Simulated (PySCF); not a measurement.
## Computed NMR parameters against published values

Structure with atom numbers: `[O:1]=[N+:2]([O-:3])[c:4]1[cH:5][cH:6][cH:7][cH:8][c:9]1[Cl:10]`; H(Xn) means a hydrogen on atom n.

What is known from experiment: δ 13C C9 124.8 ppm (measured; solution, DMSO-d6; Viesser, Ducati, Tormena, Autschbach, PCCP 2018 (ESI)).
δ 13C C9 127.3 ppm (measured; solution, CDCl3; Viesser, Ducati, Tormena, Autschbach, PCCP 2018 (ESI)).

Level of theory: GFN2-xTB geometry, shielding tensors at PBE0/pcSseg-1 (GIAO), in PySCF (in vacuum, relativity neglected, single conformer, one averaged value for each set of equivalent atoms).

(1) Set the calculated values beside the experiment.

(2) How far are the unscaled 13C shifts from the references?

Results:

(1) 
Reference values: measured (solution, DMSO-d6; Viesser, Ducati, Tormena, Autschbach, PCCP 2018 (ESI)).
```csv
atoms,quantity,reference,computed,"computed, scaled"
C9,δ 13C,124.8,143.7,132.3
```

Reference values: measured (solution, CDCl3; Viesser, Ducati, Tormena, Autschbach, PCCP 2018 (ESI)).
```json
{"atoms": "C9", "quantity": "δ 13C", "reference": "127.3", "computed": "143.7", "computed, scaled": "132.3"}
```

Computed shifts are σ(ref) − σ with the named reference compound (TMS for H and C) calculated as an isolated molecule at the same level. The measured values may be among those fitted. Scaled to experiment by linear calibration (H and C: mostly CDCl3 data, vs TMS): 13C: δ = 179.97 − 0.974σ -5.5 per attached Cl (rms 2.1 ppm, 958 shifts, 2.3 ppm with the 13 outliers that the fit left out). Occasional misses reach two or three times the rms, and more in compound classes unlike the fitted ones.

(2) Mean signed difference +17.65 ppm, mean absolute 17.65 ppm over 2 comparisons; the largest is +18.9 ppm at C9 (aromatic carbon bearing chlorine).

Carbons that carry Cl, above all several Cl atoms, come out too deshielded, partly because spin–orbit coupling is missing.

Timing: the PBE0/pcSseg-1 NMR shielding run behind this (14 atoms in its input) took 26 s of wall time on one thread (processor not recorded).
